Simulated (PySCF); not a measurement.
TPSS on At⁺ (astatine, charge +1)

Configuration: [Xe] 4f14 5d10 6s2 6p4, high-spin 3P determinant. Computed with PySCF 2.14 in aug-cc-pVDZ-PP with ECP60MDF (5s4p3d, 32 functions), with a scalar-relativistic core potential.

```
Total energy                                                  : -262.0143 hartree
One-electron energy                                           : -446.5983 hartree
Hartree (Coulomb) energy                                      : 203.6846 hartree
Exchange-correlation energy                                   : -19.1005 hartree
⟨S²⟩                                                          : 2.0013
⟨L²⟩                                                          : 2.005
Sum of ⟨r⟩                                                    : 32.28 bohr
Sum of ⟨r²⟩                                                   : 57.64 bohr²
Traceless quadrupole moment −½Σ⟨3z² − r²⟩ along its main axis : -2.86 e·bohr²
Time after the integrals                                      : 0.99 s of wall time on 1 thread of Neoverse-V2 (shared host)
```

```csv
shell,electrons,mean orbital energy (hartree),spread (hartree),"rms radius, mean of both spins (bohr)"
5s α,1,-7.19169,0,0.848
5s β,1,-7.18418,0,0.848
5p α,3,-4.67846,0.02602,0.958
5p β,3,-4.67255,0.02090,0.958
5d α,5,-1.78546,0.03031,1.21
5d β,5,-1.77439,0.02292,1.21
6s α,1,-1.04575,0,2.05
6s β,1,-0.99212,0,2.05
6p α,3,-0.55809,0.04157,2.63
6p β,1,-0.50441,0,2.63
```

Energies and moments cover only the electrons outside the core potential. Spin-orbit coupling is strong in this species (close to jj coupling), so the high-spin LS determinant is a model state, not a physical level.
